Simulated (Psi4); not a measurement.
Input for Psi4:
```
memory 2 GB

molecule {
0 1
Cl    2.10328556    0.36099099    0.01830268
C     0.55226406   -0.36482497   -0.00124048
C    -0.55226406    0.36482497    0.00124048
Cl   -2.10328556   -0.36099099   -0.01830268
H     0.55829032   -1.44326218   -0.01538865
H    -0.55829032    1.44326218    0.01538865
}

set {
  basis aug-cc-pvdz
  freeze_core true
}

energy('mp2')
print_variables()
```

Task: What does this run give for the total energy, MP2 correlation energy, nuclear repulsion energy, number of basis functions?

Result: 
```
Item                              Value
-------------------------  ------------
total energy               -996.4528 Eh
MP2 correlation energy       -0.5667 Eh
nuclear repulsion energy    176.7944 Eh
number of basis functions           118
```
